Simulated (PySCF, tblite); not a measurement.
Compound: C₆H₁₂AlFN₂.
Geometry (GFN2-xTB, Å), atoms numbered from 1 in this order:
```xyz
22
C6H12AlFN2 angstrom
N      1.5082    2.5391    1.4194
C      0.4669    2.1182    1.1891
C     -0.7773    1.5091    0.8283
C     -0.4759    0.1220    0.2375
Al     0.5701   -0.1487   -1.5476
N      2.3776    0.5354   -0.8691
C     -0.3440   -1.0291    1.2627
C     -1.3335   -1.8441    0.4199
C     -1.6764   -0.5908   -0.3646
F     -1.4370   -0.7312   -1.7706
H     -1.2508    2.1312    0.0626
H     -1.4362    1.4593    1.7039
H      1.0557   -1.6149   -1.8051
H      0.3714    0.9500   -2.6358
H      2.8358   -0.1409   -0.2625
H      2.3348    1.4213   -0.3619
H      2.9635    0.6654   -1.6877
H     -0.7315   -0.7867    2.2542
H      0.6500   -1.4661    1.3690
H     -0.8361   -2.5703   -0.2218
H     -2.1579   -2.3204    0.9476
H     -2.6880   -0.1887   -0.2827
```

Jobs on this species (22 atoms, 84 electrons) with PySCF (density fitting) and tblite. Hardware of each: one thread of an Arm Neoverse V2, no GPU, on a shared host. The host was shared with other jobs, so the times are rough.

| level and settings | work | basis functions | SCF cycles | wall time |
| --- | --- | --- | --- | --- |
| GFN2-xTB | L-BFGS relaxation | – | – | – |
| PBE0/pcSseg-1 | shieldings, ring-centre shieldings, charges and field gradients | 237 | 14 | 54 s |
| GFN2-xTB | Hessian by finite differences | – | – | – |

Question: Fill in the missing figures.

Answer: 
